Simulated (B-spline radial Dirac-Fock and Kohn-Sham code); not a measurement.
The computed values come from a B-spline atomic structure program: ΔSCF Dirac-Fock with Breit, self-energy and vacuum polarisation, finite nucleus, configuration average. The model has no electron correlation.

Question: An atom or ion in its tabulated ground configuration has these computed binding energies (the last is its least bound level). Which is it?

| level | binding energy (eV) |
| --- | --- |
| 1s | 132187.4 |
| 2s | 32400.1 |
| 2p | 28889.4 |

Answer: Pu⁸⁶⁺: Z = 94 with 8 electrons, [He] 2s2 2p4. The hydrogen-like estimate √(E/Ry) = 98.6 for the K level lies 4.6 above Z (screening lowers it, relativity raises it); the outermost level, at 28889.4 eV, points to the charge.

Question: Identify the element and charge state from the binding energies below (tabulated ground configuration; the least bound level is included).

```csv
level,binding energy (eV)
1s,92856.8
2p1/2,18045.8
3p3/2,5414.3
4s,2889.0
4p1/2,2748.9
4p3/2,2577.2
4d,2363.9
```

Answer: Bi⁴⁶⁺: Z = 83 with 37 electrons, [Kr] 4d1. The hydrogen-like estimate √(E/Ry) = 82.6 for the K level lies 0.4 below Z (screening lowers it, relativity raises it); the outermost level, at 2363.9 eV, points to the charge.

Question: Identify the element and charge state from the binding energies below (tabulated ground configuration; the least bound level is included).

```tsv
level	binding energy (eV)
K	40452.9
L1	8811.5
L2	8476.4
L3	8084.7
M1	3546.1
```

Answer: Ba⁴⁴⁺: Z = 56 with 12 electrons, [Ne] 3s2. The hydrogen-like estimate √(E/Ry) = 54.5 for the K level lies 1.5 below Z (screening lowers it, relativity raises it); the outermost level, at 3546.1 eV, points to the charge.

Question: An atom or ion in its tabulated ground configuration has these computed binding energies (the last is its least bound level). Which is it?

| level | binding energy (eV) |
| --- | --- |
| L1 | 10183.5 |
| M4 | 1576.3 |
| N1 | 536.9 |
| N4 | 252.0 |
| O2 | 83.73 |
| O3 | 76.81 |
| N6,7 | 64.32 |

Answer: Tm⁴⁺: Z = 69 with 65 electrons, [Xe] 4f11.
